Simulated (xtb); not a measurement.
Relaxation of [H5O6Si2]+ (intended: bonds 5 H–O, 7 O–Si; bond O7-H12 stretched by 0.5 A). Method: GFN2-xTB (xtb 6.7.1).

```bash
xtb start.xyz --gfn 2 --chrg 1 --uhf 0 --ohess vtight --cycles 600 --iterations 500
```

```xyz
13

O     -0.731431     1.132174    -2.700957
Si    -0.494952     1.201278    -1.147573
O     -1.094668     2.431753    -0.387312
O      0.341918     0.136303    -0.413122
Si     0.459009    -0.890214     0.979108
O      0.234838     0.003534     2.278199
O      1.940196    -1.481670     0.916182
O     -0.792902    -1.824215     0.637834
H     -0.465732     0.456828    -3.330717
H     -1.621660     3.160217    -0.728764
H      0.951119     0.368385     2.794450
H      2.498652    -2.288686    -0.156535
H     -1.223961    -2.405912     1.259374
```

Output:

```
   -------------------------------------------------
          |                Calculation Setup                |
           -------------------------------------------------

          program call               : xtb start.xyz --gfn 2 --chrg 1 --uhf 0 --ohess vtight --cycles 600 --iterations 500
          coordinate file            : start.xyz


molecular fragmentation (1/2 indicates fragments):
1111111111121
# atoms in fragment 1/2:    12     1
 fragment masses (1/2) :      156.20        1.01
CMA distance (Bohr)    :   6.592
constraining FC (au)   :  0.0500

           -------------------------------------------------
          |                 G F N 2 - x T B                 |
           -------------------------------------------------

        Reference                      10.1021/acs.jctc.8b01176
      * Hamiltonian:
        H0-scaling (s, p, d)           1.850000    2.230000    2.230000
        zeta-weighting                 0.500000
      * Dispersion:
        s8                             2.700000
        a1                             0.520000
        a2                             5.000000
        s9                             5.000000
      * Repulsion:
        kExp                           1.500000    1.000000
        rExp                           1.000000
      * Coulomb:
        alpha                          2.000000
        third order                    shell-resolved
        anisotropic                    true
        a3                             3.000000
        a5                             4.000000
        cn-shift                       1.200000
        cn-exp                         4.000000
        max-rad                        5.000000


          ...................................................
          :                      SETUP                      :
          :.................................................:
          :  # basis functions                  49          :
          :  # atomic orbitals                  47          :
          :  # shells                           23          :
          :  # electrons                        48          :
          :  max. iterations                   500          :
          :  Hamiltonian                  GFN2-xTB          :
          :  restarted?                      false          :
          :  GBSA solvation                  false          :
          :  PC potential                    false          :
          :  electronic temp.          300.0000000     K    :
          :  accuracy                    1.0000000          :
          :  -> integral cutoff          0.2500000E+02      :
          :  -> integral neglect         0.1000000E-07      :
          :  -> SCF convergence          0.1000000E-05 Eh   :
          :  -> wf. convergence          0.1000000E-03 e    :
          :  Broyden damping             0.4000000          :
          :  net charge                          1          :
          :  unpaired electrons                  0          :
          ...................................................

 iter      E             dE          RMSdq      gap      omega  full diag
   1    -30.3728355 -0.303728E+02  0.961E+00    6.19       0.0  T
   2    -30.4430925 -0.702569E-01  0.604E+00    4.82       1.0  T
   3    -30.4504843 -0.739188E-02  0.167E+00    4.47       1.0  T
   4    -30.4509769 -0.492616E-03  0.109E+00    4.64       1.0  T
   5    -30.4531411 -0.216418E-02  0.398E-01    4.67       1.0  T
   6    -30.4535229 -0.381810E-03  0.215E-01    4.67       1.0  T
   7    -30.4535708 -0.478207E-04  0.853E-02    4.66       1.0  T
   8    -30.4535736 -0.286165E-05  0.272E-02    4.65       1.0  T
   9    -30.4535729  0.716772E-06  0.270E-02    4.66       1.0  T
  10    -30.4535777 -0.483087E-05  0.101E-02    4.65       2.7  T
  11    -30.4535779 -0.209093E-06  0.319E-03    4.65       8.7  T
  12    -30.4535780 -0.108141E-06  0.104E-03    4.65      26.6  T
  13    -30.4535781 -0.577664E-08  0.539E-04    4.65      51.4  T
  14    -30.4535781 -0.264711E-08  0.202E-04    4.65     137.1  T

   *** convergence criteria satisfied after 14 iterations ***

         #    Occupation            Energy/Eh            Energy/eV
      -------------------------------------------------------------
         1        2.0000           -1.0102170             -27.4894
       ...           ...                  ...                  ...
        18        2.0000           -0.6538370             -17.7918
        19        2.0000           -0.6451710             -17.5560
        20        2.0000           -0.6267585             -17.0550
        21        2.0000           -0.6223543             -16.9351
        22        2.0000           -0.6094281             -16.5834
        23        2.0000           -0.6052571             -16.4699
        24        2.0000           -0.5947176             -16.1831 (HOMO)
        25                         -0.4237234             -11.5301 (LUMO)
[...]

           -------------------------------------------------
          |                Geometry Summary                 |
           -------------------------------------------------

      molecular mass/u    :      157.2071307
   center of mass at/Å    :       -0.0085838       0.0220719      -0.0308955
  moments of inertia/u·Å² :        0.1921119E+03   0.6057428E+03   0.6684032E+03
rotational constants/cm⁻¹ :        0.8774903E-01   0.2782969E-01   0.2522075E-01

 * 11 selected distances

     #   Z          #   Z                                           value/Å
     1   8 O        2  14 Si                                      1.5737352
     2  14 Si       3   8 O                                       1.5678522
     2  14 Si       4   8 O                                       1.5393968
     5  14 Si       6   8 O                                       1.5944760 (max)
     5  14 Si       7   8 O                                       1.5921564
     5  14 Si       8   8 O                                       1.5944734
     1   8 O        9   1 H                                       0.9602890
     3   8 O       10   1 H                                       0.9616188
     6   8 O       11   1 H                                       0.9551793
     7   8 O       12   1 H                                       0.9549469
     8   8 O       13   1 H                                       0.9548731 (min)

 * 2 distinct bonds (by element types)

   Z      Z             #   av. dist./Å        max./Å        min./Å
   1 H    8 O           5     0.9573814     0.9616188     0.9548731
   8 O   14 Si          6     1.5770150     1.5944760     1.5393968

           -------------------------------------------------
          |               Frequency Printout                |
           -------------------------------------------------
 projected vibrational frequencies (cm⁻¹)
eigval :       -0.00    -0.00     0.00     0.00     0.00     0.00
eigval :       17.81    47.54    53.33   156.54   173.36   192.90
eigval :      236.70   268.76   276.64   282.24   290.79   302.03
eigval :      337.75   339.71   390.58   415.75   461.97   718.92
eigval :      745.13   756.16   778.86   787.56   863.31   950.43
eigval :     1061.09  1068.56  1153.82  1286.05  3523.79  3549.56
eigval :     3638.08  3640.20  3646.37
 reduced masses (amu)
   1: 16.41   2: 18.37   3: 19.18   4: 18.24   5: 18.71   6: 18.37   7: 14.29   8: 15.56
   9: 15.65  10: 11.41  11: 15.01  12: 15.68  13: 12.86  14: 10.37  15: 12.94  16: 14.46
  17:  9.00  18:  6.64  19: 19.13  20: 18.87  21:  2.64  22:  2.60  23: 21.46  24:  3.45
  25:  3.96  26:  3.15  27:  3.78  28:  3.73  29: 15.78  30: 16.09  31: 21.07  32: 21.11
  33: 21.21  34: 20.96  35:  1.90  36:  1.90  37:  1.89  38:  1.89  39:  1.90
 IR intensities (km·mol⁻¹)
   1:  1.66   2:  4.90   3:  4.69   4:  5.46   5:  2.65   6:  2.12   7:  0.14   8:  2.31
   9:  1.38  10: 20.85  11:  9.06  12: 42.83  13: 21.41  14: 66.00  15: 30.82  16:177.49
  17: 23.15  18: 77.36  19: 88.30  20: 82.40  21:140.53  22:236.66  23:430.47  24:166.52
  25:313.80  26:  4.95  27:347.15  28:324.42  29:120.64  30:  0.79  31:325.19  32:278.66
  33:310.42  34:652.02  35:258.16  36:175.71  37:146.91  38:152.04  39: 44.62
 Raman intensities (Ä⁴*amu⁻¹)
   1:  0.00   2:  0.00   3:  0.00   4:  0.00   5:  0.00   6:  0.00   7:  0.00   8:  0.00
   9:  0.00  10:  0.00  11:  0.00  12:  0.00  13:  0.00  14:  0.00  15:  0.00  16:  0.00
  17:  0.00  18:  0.00  19:  0.00  20:  0.00  21:  0.00  22:  0.00  23:  0.00  24:  0.00
  25:  0.00  26:  0.00  27:  0.00  28:  0.00  29:  0.00  30:  0.00  31:  0.00  32:  0.00
Molecule has no symmetry elements
It seems to be the C1 point group
  33:  0.00  34:  0.00  35:  0.00  36:  0.00  37:  0.00  38:  0.00  39:  0.00
 output can be read by thermo (or use thermo option).
 writing <g98.out> molden fake output.
 recommended (thermochemical) frequency scaling factor: 1.0
           -------------------------------------------------
          |             Thermodynamic Functions             |
           -------------------------------------------------

c1  symmetry found (for desy threshold:  0.10E+00) used in thermo

          ...................................................
          :                      SETUP                      :
          :.................................................:
          :  # frequencies                          33      :
          :  # imaginary freq.                       0      :
          :  linear?                             false      :
          :  only rotor calc.                    false      :
          :  symmetry                               c1      :
          :  rotational number                       1      :
          :  scaling factor                  1.0000000      :
          :  rotor cutoff                   50.0000000 cm⁻¹ :
          :  imag. cutoff                  -20.0000000 cm⁻¹ :
          :.................................................:

    mode    ω/cm⁻¹     T·S(HO)/kcal·mol⁻¹    T·S(FR)/kcal·mol⁻¹   T·S(vib)
   ------------------------------------------------------------------------
       1     17.81    -2.04655 (  1.59%)    -1.36173 ( 98.41%)    -1.37258
       2     47.54    -1.46601 ( 44.98%)    -1.07126 ( 55.02%)    -1.24882
       3     53.33    -1.39829 ( 56.41%)    -1.03725 ( 43.59%)    -1.24093
       4    156.54    -0.77257 ( 98.97%)    -0.71839 (  1.03%)    -0.77201
       5    173.36    -0.71518 ( 99.31%)    -0.68816 (  0.69%)    -0.71500
       6    192.90    -0.65585 ( 99.55%)    -0.65652 (  0.45%)    -0.65585
       7    236.70    -0.54489 ( 99.80%)    -0.59592 (  0.20%)    -0.54499
       8    268.76    -0.47828 ( 99.88%)    -0.55829 (  0.12%)    -0.47837
       9    276.64    -0.46342 ( 99.89%)    -0.54973 (  0.11%)    -0.46352
      10    282.24    -0.45320 ( 99.90%)    -0.54379 (  0.10%)    -0.45329
      11    290.79    -0.43808 ( 99.91%)    -0.53495 (  0.09%)    -0.43817
   ------------------------------------------------------------------------

   temp. (K)  partition function   enthalpy   heat capacity  entropy
                                   cal/mol     cal/K/mol   cal/K/mol   J/K/mol
 298.15  VIB  0.257E+05             5872.781     32.970     36.356
         ROT  0.674E+06              888.752      2.981     29.651
         INT  0.173E+11             6761.534     35.951     66.007
         TR   0.191E+28             1481.254      4.968     41.048
         TOT                        8242.7876    40.9191   107.0550   447.9182

       T/K    H(0)-H(T)+PV         H(T)/Eh          T*S/Eh         G(T)/Eh
   ------------------------------------------------------------------------
    298.15    0.131357E-01    0.869765E-01    0.508653E-01    0.361112E-01
   ------------------------------------------------------------------------

         :::::::::::::::::::::::::::::::::::::::::::::::::::::
         ::                  THERMODYNAMIC                  ::
         :::::::::::::::::::::::::::::::::::::::::::::::::::::
         :: total free energy         -30.297626189416 Eh   ::
         ::.................................................::
         :: total energy              -30.333737358222 Eh   ::
         :: zero point energy           0.073840742219 Eh   ::
         :: G(RRHO) w/o ZPVE           -0.037729573413 Eh   ::
         :: G(RRHO) contrib.            0.036111168806 Eh   ::
         :::::::::::::::::::::::::::::::::::::::::::::::::::::

optimized geometry written to: xtbopt.xyz


           -------------------------------------------------
          | TOTAL ENERGY              -30.333737358222 Eh   |
          | TOTAL ENTHALPY            -30.246760897851 Eh   |
          | TOTAL FREE ENERGY         -30.297626189416 Eh   |
          | GRADIENT NORM               0.000091977937 Eh/α |
          | HOMO-LUMO GAP               6.369266592270 eV   |
           -------------------------------------------------
```

Outcome: the intended bonds are there; very flat minimum (lowest mode 18 cm⁻¹; its symmetry is not resolved). Bonds are judged by distance (1.2 times the sum of covalent radii, 1.32 for bridging hydrogen, 1.5 where pieces are held stiffly; atoms across a flat four-ring of two O, N, S or halogen bridges, and doubly bridged s-block atoms, are not joined).
